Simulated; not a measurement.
Reactions of CH4ClFGeOS, SMILES `C[O][Ge]([F])([SH])[Cl]`.

Isolated molecules relaxed with PBE0-D4/def2-TZVP; ΔE leaves out vibrations. CCSD(T)/CBS adds triple-zeta CCSD(T) − MP2 to the extrapolated MP2 energy (def2 sets, frozen cores). This one scheme is used for every species, atoms too. DFT in def2-TZVPP. No spin–orbit coupling; open shells (•) take unrestricted orbitals. Spin–orbit coupling would lower the free atoms: a little for Cl. Elements past krypton have def2 core potentials. For Ge, In, Se outer-core shells are correlated without core-valence functions, so the limit isn't a true one: a few kJ/mol of doubt a bond, and 10 to 20 or more in all where bonds break to atoms. Scalar relativity is left out up to krypton. Each species was taken in one conformer, which may not be the lowest.

```tsv
reaction	CCSD(T)/CBS(def2) (kJ/mol)
`C[O][Ge]([F])([SH])[Cl]` + H₂ → `C[O][GeH]([F])[Cl]` + H₂S	?
`C[O][Ge]([F])([SH])[Cl]` → Cl• + `C[O][Ge]([F])[SH]`•	?
`C[O][Ge]([F])([SH])[Cl]` + H₂Se → `C[O][Ge]([F])([Cl])[SeH]` + H₂S	?
`C[O][Ge]([F])([SH])[Cl]` → `[F][GeH]([SH])[Cl]` + `C=O`	152
`C[O][Ge]([F])([SH])[Cl]` + SiH₄ → `[F][Ge]([SiH3])([SH])[Cl]` + CH₃OH	22
`C[O][Ge]([F])([SH])[Cl]` + `[CH3][In]([F])[SeH]` → `C[O][Ge]([CH3])([F])[SH]` + `[F][In]([Cl])[SeH]`	-49
`C[O][Ge]([F])([SH])[Cl]` + CH₄ → `C[O][Ge]([CH3])([F])[SH]` + HCl	69
`C[O][Ge]([F])([SH])[Cl]` + HCl → `[F][Ge]([SH])([Cl])[Cl]` + CH₃OH	-21
`C[O][Ge]([F])([SH])[Cl]` → `[F][Ge]([SH])[Cl]`• + `C[O]`•	412
`C[O][Ge]([F])([SH])[Cl]` + H₂O → `C[O][Ge]([OH])([F])[Cl]` + H₂S	13
```

Task: Fill in the missing values. (Best estimate.)

Result: the program gave: `C[O][Ge]([F])([SH])[Cl]` + H₂ → `C[O][GeH]([F])[Cl]` + H₂S: +35.0 kJ/mol; `C[O][Ge]([F])([SH])[Cl]` → Cl• + `C[O][Ge]([F])[SH]`•: +418.6 kJ/mol; `C[O][Ge]([F])([SH])[Cl]` + H₂Se → `C[O][Ge]([F])([Cl])[SeH]` + H₂S: -11.5 kJ/mol.

Largest T1 diagnostic: 0.019, for `C[O]`•.

Wall-clock times of runs on species here (2 to 13 atoms): PBE0-D4/def2-TZVPP single point (22 runs), 0.05 to 13 s each on 2 to 4 threads, plus one NVIDIA H100 GPU for 3 of the runs; PBE0-D4/def2-TZVP relaxation (21 runs), 0.15 to 72 s each on 2 to 4 threads, plus one NVIDIA H100 GPU for 5 of the runs. They ran on various AMD EPYC and Arm Neoverse processors (where recorded). Some hosts and some GPUs were shared, and the program was a development build.
